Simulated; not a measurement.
One start relaxed at several levels (unnamed code in def2-TZVP with def2 ECPs; no orbitals frozen; the program runs unrestricted): OsH4, multiplicity 5.

```xyz
5

Os     0.0364     0.0429    -0.0160
H      1.7657    -0.0245     0.0544
H     -0.0131     1.7220    -0.0227
H     -1.7719     0.0014    -0.0350
H     -0.0171    -1.7418     0.0193
```
Charge 0, spin multiplicity 5.

CCSD(T) started from a stationary point reached with PBE0/def2-TZVP with def2 ECPs. Saddle points are followed down their imaginary modes. Bonds are judged by distance (1.2 times the sum of covalent radii, 1.32 for bridging hydrogen, 1.5 where pieces are held stiffly; atoms across a flat four-ring of two O, N, S or halogen bridges, and doubly bridged s-block atoms, are not joined).

The multiplicity alone is fixed; the levels may sit in different spatial states.

```
level                first stationary point  lowering from it (kcal/mol)                                                   final structure  point group  Os–H bonds (Å)  lowest mode (cm⁻¹)  rough cost (core-s, shared machine)
------------  -----------------------------  ---------------------------  ----------------------------------------------------------------  -----------  --------------  ------------------  -----------------------------------
PBE           first-order saddle, 141i cm⁻¹                          1.1  same bonds, four-coordinate with largest angles of 141° and 137°           Cs  1.654 to 1.687                 387                                  200
r2SCAN                              minimum                          0.0  same bonds, four-coordinate with largest angles of 140° and 140°           Cs  1.660 to 1.673                 202                                   90
B3LYP (VWN5)                        minimum                          0.0  same bonds, four-coordinate with largest angles of 141° and 139°           Cs  1.654 to 1.688                 304                                   90
PBE0                                minimum                          0.0  same bonds, four-coordinate with largest angles of 142° and 137°           Cs  1.642 to 1.679                 393                                  100
CCSD(T)             not tested (no Hessian)                          0.0  same bonds, four-coordinate with largest angles of 143° and 139°           Cs  1.645 to 1.678                   -      1000 (from a pre-relaxed start)
```

Spin–orbit coupling is left out, which matters for heavy atoms.
PBE: At this level the state lies 49.1 kcal/mol above the end found at multiplicity 1.
PBE, r2SCAN, B3LYP (VWN5), PBE0: At the end point <S²> = 6.01.
r2SCAN: At this level the state lies 40.1 kcal/mol above the end found at multiplicity 1.
B3LYP (VWN5): At this level the state lies 44.4 kcal/mol above the end found at multiplicity 1.
PBE0: At this level the state lies 42.2 kcal/mol above the end found at multiplicity 1.
CCSD(T): At this level the state lies 38.5 kcal/mol above the end found at multiplicity 1.
CCSD(T): At the end point <S²> of the reference = 6.05.
CCSD(T): Frozen orbitals beyond the core potentials: 0.
